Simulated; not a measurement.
Reactions of `BN[SiH2]O`.

Calculated with an electronic-structure code (gas phase, PBE0-D4/def2-TZVP geometries, no zero-point term in ΔE). CCSD(T)/CBS is the MP2 limit (def2-TZVPP, def2-QZVPP) plus CCSD(T) − MP2 in def2-TZVPP, frozen cores. This one scheme is used for every species. Functionals use def2-TZVPP. Elements past krypton have def2 core potentials. For Sn outer-core shells are correlated without core-valence functions, which leaves a few kJ/mol of doubt a bond. One conformer a species, not always the lowest.

| reaction | ωB97X-V (kJ/mol) | PBE0-D4 (kJ/mol) |
| --- | --- | --- |
| `BN[SiH2]O` + `[OH][SnH2][Cl]` → `BN[SiH2]Cl` + `[OH][SnH2][OH]` | 69 | 70 |
| `BN[SiH2]O` + `CB[SiH2]C` → `CB[SiH2]O` + `BN[SiH2]C` | 18 | 18 |
| `BN[SiH2]O` + `[NH2][AlH2]` → `O[SiH2][NH][AlH2]` + `BN` | -14 | -15 |
| `BN[SiH2]O` + `CC(F)C(=N)O` → `OBN[SiH2]O` + `CC(F)C=N` | -120 | -121 |

(1) Give the CCSD(T)/CBS values in the same order. (Estimate.)

Largest T1 diagnostic: 0.014, for `[OH][SnH2][OH]`.

## Answers

(1) Computed: 69, 19, -13, -130 kJ/mol.

Wall-clock times of runs on species here: PBE0-D4/def2-TZVP vibrational analysis (10 runs), 9 s to 3.8 min each. They ran on 2 to 4 threads of various AMD EPYC and Arm Neoverse processors (where recorded). Some shared hosts; development build.
